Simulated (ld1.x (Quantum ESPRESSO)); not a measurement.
## Ba (Z = 56) TM: all-electron and pseudo phase curves

ld1.x (Quantum ESPRESSO) 7.5 input, shortened:

```
&input
   title='Ba', zed=56., rel=1, dft='PBE', iswitch=3,
   config='[Xe] 5d0 6s2 6p0'
 /
 &inputp
   pseudotype=2, tm=.true., lloc=0,
   nlcc=.true., new_core_ps=.true.
 /
3
5P  2  1   6.00   0.00  2.30  2.30  0.0
5D  3  2   0.00   0.00  3.82  3.82  0.0
5S  1  0   2.00   0.00  1.80  1.80  0.0
 &test
   configts(1)='5s2 5p6 5d0 6s2 6p0'
 /
```

Occupied shells without a wave of their own: 6s. They enter only through the test configuration that unscreens the potential, and ld1.x also counts them in the model core charge.

The phase is arctan(r·u′/u) with u = r·R(r), unwrapped; energies in Ry, scanned from -4 to 5 Ry. A pole is an energy at which the radial function vanishes at the test radius. The pseudo phase is shifted by a multiple of π to meet the all-electron one at the reference energy, and phase errors are pseudo minus all-electron; the curves can meet again beyond the range given. Levels narrower than the energy grid can be missing from the lists of poles.

For each channel, where are the poles, and over which energies does the pseudopotential scatter like the atom?

| channel | radius (bohr) | reference energy (Ry) | poles, all-electron | poles, pseudo | unbroken range about the reference energy with phases within 0.05 rad | phase error 1 Ry above the reference energy (rad) |
| --- | --- | --- | --- | --- | --- | --- |
| s | 4.13 | -2.48 | -2.46, 0.80, 4.65 | -2.46, 0.75, 4.26 | below -0.3 | -0.000 |
| p | 4.13 | -1.38 | -1.34, 1.49 | -1.34, 1.45 | below 2.7 | -0.002 |
| d | 4.13 | -0.15 | 0.15, 2.80 | 0.15, 2.80 | below 4.4 | +0.001 |

ld1.x takes every shell without a wave as core, so the model core holds the 6s electrons as well and exchange and correlation see them twice. This cancels in the reference configuration, but the file is broken for other ones, and its errors say nothing about a proper core correction.

Phases in the p channel:

```json
{"E (Ry)": "-4.00", "all-electron": "1.443", "pseudo": "1.443"}
{"E (Ry)": "-3.52", "all-electron": "1.433", "pseudo": "1.433"}
{"E (Ry)": "-3.04", "all-electron": "1.421", "pseudo": "1.421"}
{"E (Ry)": "-2.56", "all-electron": "1.404", "pseudo": "1.404"}
{"E (Ry)": "-2.08", "all-electron": "1.377", "pseudo": "1.377"}
{"E (Ry)": "-1.60", "all-electron": "1.302", "pseudo": "1.302"}
{"E (Ry)": "-1.12", "all-electron": "-1.766", "pseudo": "-1.766"}
{"E (Ry)": "-0.64", "all-electron": "-1.880", "pseudo": "-1.881"}
{"E (Ry)": "-0.16", "all-electron": "-2.143", "pseudo": "-2.148"}
{"E (Ry)": "0.32", "all-electron": "-3.702", "pseudo": "-3.736"}
{"E (Ry)": "0.80", "all-electron": "-4.508", "pseudo": "-4.517"}
{"E (Ry)": "1.28", "all-electron": "-4.672", "pseudo": "-4.679"}
{"E (Ry)": "1.76", "all-electron": "-4.758", "pseudo": "-4.766"}
{"E (Ry)": "2.24", "all-electron": "-4.838", "pseudo": "-4.854"}
{"E (Ry)": "2.72", "all-electron": "-4.981", "pseudo": "-5.035"}
{"E (Ry)": "3.20", "all-electron": "-5.731", "pseudo": "-6.359"}
{"E (Ry)": "3.68", "all-electron": "-7.469", "pseudo": "-7.571"}
{"E (Ry)": "4.16", "all-electron": "-7.703", "pseudo": "-7.735"}
{"E (Ry)": "4.64", "all-electron": "-7.781", "pseudo": "-7.800"}
```

Timing: the calculation behind this took 3.5 s of wall time on one thread (processor not recorded).
